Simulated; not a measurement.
The numbers below are computed, except where a source is named.
Zn, 30 electrons, occupied as [Ne] 3s2 3p4 3d10 4s2 4f2 (not the ground configuration).

Code: a radial shooting solver on a logarithmic mesh with Libxc functionals. Model: Dirac Kohn-Sham, PBE, spin-unpolarised, spherical densities, finite nucleus; open shells fill j = l - 1/2 first; Fermi nuclear charge, rms radius 3.9283 fm.

Energy parts (Ry):
part                       energy
total                 -3577.69838
kinetic                3644.54167
electron-nucleus      -8568.21526
Hartree                1486.05242
exchange-correlation   -140.07721

Orbitals (lengths in bohr, moments of r in powers of bohr; <r^-3> diverges for s and p1/2; r(max) is where P^2 peaks):
orbital  occ.  eigenvalue (Ry)   <1/r>    <r^-3>       <r^4>   r(max)
1s1/2       2        -703.1624   30.23         -  0.00002980  0.03291
2s1/2       2        -87.84308   6.627         -    0.006306   0.1892
2p1/2       2        -77.74200   6.586         -    0.004489   0.1500
2p3/2       4        -75.98106   6.428     771.8    0.004755   0.1528
3s1/2       2        -11.96700   2.124         -      0.4346   0.5853
3p1/2       2         -8.72919   2.001         -      0.5416   0.5824
3p3/2       2         -8.49442   1.964     103.7      0.5728   0.5903
3d3/2       4         -3.06346   1.657     11.32       1.400   0.5493
3d5/2       6         -3.03230   1.648     11.05       1.431   0.5519
4s1/2       2         -1.62946  0.6471         -       34.46    1.761
4f5/2       2         -0.04566  0.1079  0.002184       24750    9.528
4f7/2       0         -0.04565  0.1079  0.002184       24750    9.528

The highest occupied level is 4f5/2 at -0.621 eV. Summed over all electrons, <r^2> = 275.2 bohr^2, which gives a Langevin (diamagnetic) susceptibility term of -218 x 10^-6 cm^3/mol. The electron density at the nucleus is 2.512e+04 e/bohr^3. The density falls to 0.001 e/bohr^3 at r = 3.57 bohr.

The run behind this took 0.1 s (wall time) on one thread (processor not recorded).
